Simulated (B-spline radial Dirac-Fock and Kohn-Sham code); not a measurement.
# Internal conversion coefficients of Sg at 332 keV

Z = 106 (seaborgium), transition energy 332 keV. Calculated with a radial B-spline solver, using a Dirac-Hartree-Slater potential of the neutral atom with a Latter tail (no hole, which puts coefficients of high multipoles low close above an edge), finite nucleus with surface currents. Subshells that would emit electrons below 1 keV are left out.

| subshell | electron energy (keV) | E1 | E3 | E4 | E5 | M4 |
| --- | --- | --- | --- | --- | --- | --- |
| K | 166.29 | 0.0340 | 0.190 | 0.380 | 0.717 | 10.7 |
| L1 | 299.11 | 0.00511 | 0.226 | 1.08 | 4.55 | 13.8 |
| L2 | 300.00 | 0.00221 | 1.20 | 6.83 | 32.3 | 4.27 |
| L3 | 308.04 | 0.000944 | 0.201 | 0.996 | 4.55 | 13.0 |
| M1 | 323.30 | 0.00121 | 0.0715 | 0.373 | 1.71 | 4.46 |
| M2 | 323.74 | 0.000569 | 0.361 | 2.18 | 11.0 | 1.42 |
| M3 | 325.66 | 0.000264 | 0.0632 | 0.321 | 1.52 | 4.63 |
| M4 | 326.36 | 1.05e-05 | 0.00180 | 0.0584 | 0.852 | 0.128 |
| M5 | 326.71 | 1.05e-05 | 0.00170 | 0.0291 | 0.299 | 0.106 |
| total |  | 0.0452 | 2.52 | 13.4 | 63.8 | 57.0 |

Q: For a pure E5 transition, what fraction of decays emits a photon?

A: 1/(1 + α) = 0.0154 with the total α = 63.8; the total includes the outer subshells that are not listed.
